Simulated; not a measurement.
A set of 12 reactions (redistribution), with CCSD(T)/CBS values in kJ/mol:

```tsv
reaction	ΔE
`Cl[SiH2]Cl` + `C[SiH](F)N[SiH](O)O` → `C[SiH](F)N[SiH](Cl)Cl` + `O[SiH2]O`	6.5
`[AsH2][InH2]` + `CB(N)Cl` → `C[B](Cl)[InH2]` + `N[AsH2]`	263.1
`FC[SiH2][SiH3]` + `OB([SiH3])O[SiH3]` → `[SiH3]O[SiH2][SiH3]` + `OB([SiH3])CF`	17.8
`CC(C)[O][Zn][F]` + `CC(C)O[SiH]` → `CC(C)[O][Zn][O]C(C)C` + `F[SiH]`	17.4
`F[SiH2][SbH2]` + `CN(C)[SiH3]` → `CN([SiH3])[SiH2]F` + `[CH3][SbH2]`	-101.6
`F[SiH2][SbH2]` + `[SiH3][Ga]([Cl])[Cl]` → `Cl[SiH2][SbH2]` + `[F][Ga]([SiH3])[Cl]`	61.8
`O[SiH]([SiH3])Cl` + `[OH][GeH2][C]1=CN1` → `O[SiH](Cl)C1=CN1` + `[OH][GeH2][SiH3]`	-35.4
`CN(C)[Si]N` + `[F][GaH2]` → `CN(C)[Si]F` + `[NH2][GaH2]`	-47.5
`FB[SiH2]Cl` + `C[N](C)[Ga]([Br])[Br]` → `Cl[SiH2]BBr` + `C[N](C)[Ga]([F])[Br]`	90.0
`C[NH][Ga]([F])[F]` + `C#C[SiH2][GaH2]` → `C#[C][Ga]([F])[F]` + `CN[SiH2][GaH2]`	3.1
`[F][W](=[S])(=[S])[Cl]` + `C[O][W](=[O])(=[O])[F]` → `C[O][W]([F])(=[S])=[S]` + `[O]=[W](=[O])([F])[Cl]`	-1.3
`C[O][Zr]([OH])([F])[Se]C` + `NBF` → `C[Se]BF` + `C[O][Zr]([NH2])([OH])[F]`	100.5
```

Gas-phase electronic energies from the program, PBE0-D4/def2-TZVP geometries. CBS: MP2 limit from def2 TZ/QZ plus the TZ coupled-cluster correction, frozen cores. This one scheme is used for every species. Functionals use def2-TZVPP. B3LYP here is the variant with VWN-RPA as its local correlation; programs differ in this. def2 core potentials past Kr. For As, Br, Ga, Ge, In, Sb, Se, W, Zr outer-core shells are correlated without core-valence functions, which leaves a few kJ/mol of doubt a bond. Scalar relativity is left out up to krypton. Each species was taken in one conformer, which may not be the lowest.

Problem. Give the mean, mean absolute and largest difference (level minus CCSD(T)/CBS, kJ/mol) for: PBE-D4, r2SCAN-D4, PBE0-D4, B3LYP-D4, ωB97M-V, B2PLYP, PBE0, HF/def2-TZVPP, MP2/def2-TZVPP, SCS-MP2/def2-TZVPP, CCSD/def2-TZVPP, HF/def2-QZVPP, SCS-MP2/def2-QZVPP, HF/CBS(def2). (Estimate.)

Solution. Computed: 
```tsv
level	mean	mean absolute	largest
PBE-D4	1.7	5.4	21.0
r2SCAN-D4	1.5	3.6	8.6
PBE0-D4	3.1	4.2	17.1
B3LYP-D4	1.9	2.9	8.5
ωB97M-V	0.4	2.7	5.6
B2PLYP	1.2	1.7	5.2
PBE0	3.2	4.1	18.4
HF/def2-TZVPP	4.0	6.5	13.1
MP2/def2-TZVPP	0.3	2.6	5.9
SCS-MP2/def2-TZVPP	-0.3	2.5	6.4
CCSD/def2-TZVPP	0.3	1.9	4.6
HF/def2-QZVPP	3.7	6.4	11.4
SCS-MP2/def2-QZVPP	-0.3	2.3	-5.0
HF/CBS(def2)	3.7	6.4	11.2
```

The largest T1 diagnostic in the set is 0.022, for `[O]=[W](=[O])([F])[Cl]` (customary mark 0.02).

CCSD(T)/CBS is a level of theory with its own doubt, and the functionals carry their triple-zeta basis error, so these figures describe this set and don't rank the functionals.

Wall times of runs on species here (3 to 23 atoms): PBE-D4/def2-TZVPP single point (47 runs), 0.4 to 12 s each on 2 to 8 threads, plus one NVIDIA H100 GPU for 8 of the runs; r2SCAN-D4/def2-TZVPP single point (47 runs), 0.7 to 12 s each on 2 to 8 threads, plus one NVIDIA H100 GPU for 8 of the runs; CCSD(T)/def2-QZVPP single point (7 runs), 4.4 s to 2.8 min each on 2 to 4 threads, plus one NVIDIA H100 GPU for 4 of the runs; PBE0-D4/def2-TZVP vibrational analysis (36 runs), 3.7 s to 3.6 min each on 2 to 8 threads, plus one NVIDIA H100 GPU for 6 of the runs. They ran on various AMD EPYC, Arm Neoverse and Intel Xeon processors (where recorded). Some hosts and some GPUs were shared with other jobs. The program was a development build.
